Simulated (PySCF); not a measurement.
Species: C6H9O2 (doublet state).
Geometry (GFN2-xTB, Å), atoms numbered from 1 in this order:
```
atom  x, y, z in Å
C1    -1.3972    0.9537    0.4767
C2    -0.8442   -0.4296    0.1497
C3    -1.8633   -1.3049   -0.5644
O4     0.2861   -0.3239   -0.7349
C5     1.3613    0.2571   -0.2401
C6     2.8078    0.3557   -0.5499
C7     2.1742    0.5553    0.8228
O8     2.3641    0.8500    1.9811
H9    -1.6955    1.4625   -0.4375
H10   -2.2614    0.8583    1.1275
H11   -0.6424    1.5497    0.9847
H12   -0.5060   -0.9142    1.0766
H13   -1.4232   -2.2676   -0.8105
H14   -2.1838   -0.8240   -1.4850
H15   -2.7267   -1.4637    0.0747
H16    3.1779    1.2364   -1.0659
H17    3.3656   -0.5387   -0.8155
```

The hyperfine couplings belong to this conformer and change with its torsions.

The species is `CC(C)O[C]1CC1=O` [radical].

Theory: PySCF, UKS B3LYP, pcH-1 on C H O, non-relativistic, mean-field spin-orbit, GIAO. The structure is a single GFN2-xTB conformer in the gas phase; no vibrational or solvent corrections. The geometry wasn't refined by DFT: couplings that depend on bond lengths, twists or pyramidal angles can differ widely from those at the functional's own minimum. The SCF solution wasn't tested for stability.

The largest Mulliken spin populations are on C5 (+0.51), O8 (+0.27), O4 (+0.13) and H16 (+0.07).

(1) List the C–H protons on four-coordinate carbons next to a three-coordinate spin centre, with their couplings and θ (C–H bond against the normal to the plane of the centre's neighbours, projected along the bond that joins the two).

Answers

(1) 
```
β H  on  centre  θ (°)  cos²θ   a (G)
H16  C6      C5     10   0.97  +53.91
H17  C6      C5     26   0.81  +37.01
```

Couplings in gauss use g_iso = 2.0053.

The PySCF run behind this (17 atoms in its input) took 78 s of wall time on one thread of Arm Neoverse V1, with a peak memory of 0.97 GiB. The host was shared with other jobs, which can slow a run.
